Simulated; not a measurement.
Si6C, relaxed as a singlet with RKS PBE0-D4/def2-SVP, starting from the GFN2-xTB geometry. Force threshold 0.02 eV/Å.

The structure comes from a short search, and lower isomers may exist.

Start:

```xyz
7

Si   -0.6743   -0.1589    2.0064
Si    1.7230    0.0932   -0.7790
Si   -2.3383   -0.1191   -1.9552
Si   -0.1690    0.4893   -1.8476
Si    2.6390    0.0929    1.3244
Si   -2.0300   -0.3945    0.2585
C     0.8497   -0.0029    0.9926
```

(1) Estimate the energy that the relaxation releases and the steps that it takes.

(2) Does the start keep its bonding?

(3) Predict the relaxed structure.

Answers

(1) 304.5 kJ/mol, in 26 steps; 53 s on 4 threads of Intel Xeon Platinum 8375C on a shared host. No frequencies were taken in this run, so the end may be a saddle point.

(2) Bonds formed: Si1–Si5, Si4–Si5, Si4–Si6, Si4–C7, Si5–Si6, Si6–C7 (atoms count from 1).

(3) 
Cartesian coordinates in Å:
```
Si 0.052 -0.640 2.153
Si 2.133 -0.460 -0.537
Si -1.729 1.162 -1.260
Si 0.112 -0.212 -1.581
Si 0.399 1.323 0.397
Si -1.484 -0.350 0.482
C 0.518 -0.824 0.345
```
Bond lengths: 9 × Si–Si 2.29 to 2.66 Å; 5 × C–Si 1.88 to 2.15 Å.
